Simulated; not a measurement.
Species: Ce2+. Configuration: [Xe] 4f2.

Method: scalar-relativistic Kohn-Sham, LDA (Slater exchange, VWN5 correlation), spin-unpolarised, spherical densities, finite nucleus; Fermi nuclear charge, rms radius 4.8771 fm; computed with a radial shooting solver on a logarithmic mesh with Libxc functionals.

Energy parts (hartree):
total: -8852.9025
kinetic: 9379.9214
electron-nucleus: -21436.5730
Hartree: 3406.4029
exchange-correlation: -202.6538

Orbitals (lengths in bohr, moments of r in powers of bohr):
[
 {"orbital": "1s", "occ.": "2", "eigenvalue (hartree)": "-1478.492", "<r>": "0.02459"},
 {"orbital": "2s", "occ.": "2", "eigenvalue (hartree)": "-236.9579", "<r>": "0.1053"},
 {"orbital": "2p", "occ.": "6", "eigenvalue (hartree)": "-212.3721", "<r>": "0.09239"},
 {"orbital": "3s", "occ.": "2", "eigenvalue (hartree)": "-51.14414", "<r>": "0.2790"},
 {"orbital": "3p", "occ.": "6", "eigenvalue (hartree)": "-43.32152", "<r>": "0.2769"},
 {"orbital": "3d", "occ.": "10", "eigenvalue (hartree)": "-32.17614", "<r>": "0.2537"},
 {"orbital": "4s", "occ.": "2", "eigenvalue (hartree)": "-10.50203", "<r>": "0.6390"},
 {"orbital": "4p", "occ.": "6", "eigenvalue (hartree)": "-7.95238", "<r>": "0.6773"},
 {"orbital": "4d", "occ.": "10", "eigenvalue (hartree)": "-4.28368", "<r>": "0.7499"},
 {"orbital": "5s", "occ.": "2", "eigenvalue (hartree)": "-1.84659", "<r>": "1.540"},
 {"orbital": "5p", "occ.": "6", "eigenvalue (hartree)": "-1.22706", "<r>": "1.792"},
 {"orbital": "5d", "occ.": "0", "eigenvalue (hartree)": "-0.49705", "<r>": "2.659"},
 {"orbital": "4f", "occ.": "2", "eigenvalue (hartree)": "-0.48631", "<r>": "1.215"},
 {"orbital": "6s", "occ.": "0", "eigenvalue (hartree)": "-0.47694", "<r>": "3.726"},
 {"orbital": "6p", "occ.": "0", "eigenvalue (hartree)": "-0.34115", "<r>": "4.521"},
 {"orbital": "5f", "occ.": "0", "eigenvalue (hartree)": "-0.14426", "<r>": "7.192"}
]

The highest occupied level is 4f at -13.233 eV. The configuration is held as typed, so some empty levels lie below it. For comparison, the ionisation energy in NIST's Atomic Spectra Database is 20.197 eV (semi-empirical). In exact Kohn-Sham theory the highest level is minus the ionisation energy, but local and semilocal functionals leave it too shallow, through self-interaction and a potential that decays too fast; potentials with the right tail come closer. The electron density at the nucleus is 3.96e+05 e/bohr^3 (large components only). Summed over all electrons, <r^2> = 43.30 bohr^2, which gives a Langevin (diamagnetic) susceptibility term of -34.3 x 10^-6 cm^3/mol. The density falls to 0.001 e/bohr^3 at r = 3.68 bohr.

Beside tabulated values, note that spin-unpolarised runs miss the spin-polarisation part of the exchange energy of open shells.

Run time: the calculation behind this took 0.18 s of wall time on one thread (processor not recorded).
